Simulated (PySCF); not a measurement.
Isomers C9H10N2:

A. SMILES C#Cc1ccnnc1C(C)C
B. `N#C/C=C1/CCCC[C@@H]1C#N`
C. `N1=CC2=CC=CC=C2N1CC`

Spectrum 1. 1H NMR (300 MHz, computed): δ 9.51 (d, 1H), 7.48 (d, 1H), 3.70 (sept, 1H), 3.40 (s, 1H), 1.58 (d, 6H). 13C{1H} NMR (computed): δ 172.4 (C), 153.3 (CH), 133.8 (CH), 123.3 (C), 99.8 (CH), 84.8 (C), 37.8 (CH), 23.5 (CH3).

Spectrum 2. 1H NMR (300 MHz, computed): δ 8.06 (d, 1H), 8.03 (m, 1H), 7.65 (m, 1H), 7.61 (m, 1H), 7.47 (m, 1H), 4.62 (q, 2H), 1.44 (t, 3H). 13C{1H} NMR (computed): δ 143.1 (C), 135.9 (CH), 131.2 (C), 130.1 (CH), 126.5 (CH), 125.0 (CH), 112.2 (CH), 47.0 (CH2), 17.6 (CH3).

Spectrum 3. 1H NMR (300 MHz, computed): δ 5.32 (s, 1H), 4.15 (m, 1H), 2.87 (m, 1H), 2.33 (m, 1H), 2.25 (m, 1H), 2.16 (m, 1H), 2.03 (m, 1H), 1.77 (m, 1H), 1.63 (m, 1H), 1.32 (m, 1H). 13C{1H} NMR (computed): δ 172.5 (C), 123.8 (C), 120.5 (C), 101.8 (CH), 37.0 (CH2), 35.8 (CH2), 33.9 (CH), 32.5 (CH2), 26.0 (CH2).

[PySCF 2.14.0 with density-fitted response routines: PBE0/pcSseg-1 with gauge-including orbitals; geometry: GFN2-xTB; averaged over atoms made equivalent by symmetry, fast rotation or ring inversion; no relativistic terms; single conformer; in vacuum]

Scale: 1H (σ = 31.72 ppm) and 13C (σ = 186.93 ppm) vs TMS (reference shieldings calculated alike). Where no couplings were computed, multiplicities follow the n + 1 count of equivalent neighbours, and m marks all less simple cases (inequivalent or close neighbours, rings, F or P nearby). Shifts are as computed. Against solution values, carbons near 30 ppm lie about +3 ppm off and those near 130 ppm about +5 ppm. Of 1211 compounds with measured shifts, 218 miss one by over three times the rms of a fit or turn the order of signals round; such compounds aren't used in these exercises.

Q: Match each spectrum to its structure.

A: 1–A, 2–C, 3–B.

- Spectrum 1 (A): 8 13C signals; δC 153.3 is an aromatic CH next to a ring nitrogen; δC 133.8 is an aromatic CH.
- Spectrum 2 (C): 9 13C signals; δC 130.1 is an aromatic CH; δC 126.5 is an aromatic CH.
- Spectrum 3 (B): 9 13C signals; δC 123.8 is a nitrile carbon; δC 120.5 is a nitrile carbon.

Cost: 3 timed runs behind this (PBE0/pcSseg-1 NMR shielding; inputs of 21 atoms) took 50 to 67 s of wall time each, on one thread of Intel Xeon Platinum 8488C (where recorded). Some hosts were shared, so the times are rough.
